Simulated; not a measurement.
Isolated molecules relaxed with PBE0-D4/def2-TZVP; ΔE leaves out vibrations. CCSD(T)/CBS is the MP2 limit (def2-TZVPP, def2-QZVPP) plus CCSD(T) − MP2 in def2-TZVPP, frozen cores. This one scheme is used for every species. DFT in def2-TZVPP. For Ga outer-core shells are correlated without core-valence functions, which leaves a few kJ/mol of doubt a bond. Scalar relativity is left out up to krypton. Each species was taken in one conformer, which may not be the lowest.

`C[SiH2][GaH2]` + `BN` → `BN[SiH2]C` + `[GaH3]`  (cleavage of the Si–Ga bond)

CCSD(T)/CBS gives -6.9 kcal/mol.

(1) Another level gave -1.8 kcal/mol. Which?
A. SCS-MP2/def2-TZVPP
B. revPBE/def2-TZVPP
C. PBE0/def2-TZVPP
D. PBE-QIDH/def2-TZVPP

Largest T1 diagnostic among the species: 0.013.

## Answers

(1) B. revPBE -1.8, PBE-QIDH -6.6, PBE0 -3.9, SCS-MP2/def2-TZVPP -9.1 kcal/mol.

Leaving LDA and LC-ωPBE aside and taking each functional with its dispersion term where it has one, the values, not all of them listed here, spread over 5.4 kcal/mol, from BHLYP-D4 to PBE-D4. LDA lies −1.5 kcal/mol from PBE without D4. From PBE to PBE0 (25 % exact exchange), in def2-TZVPP and without D4, ΔE moves by −1.6 kcal/mol. In def2-TZVPP, CCSD(T) changes the Hartree–Fock value by +3.6 kcal/mol (the triples alone add +0.3 kcal/mol) and MP2 changes it by +2.2 kcal/mol.

CCSD(T)/CBS has its own doubt, a few kJ/mol and more with outer-core shells, so smaller differences from it don't rank the levels.

Wall-clock times of runs on species here (4 to 12 atoms): PBE-D4/def2-TZVPP single point (4 runs), 0.7 to 4.6 s each; PBE0-D4/def2-TZVP vibrational analysis (4 runs), 9 s to 3.8 min each. They ran on 2 threads of Arm Neoverse V1 (where recorded). Some hosts were shared, so the times are rough. The program was a development build.
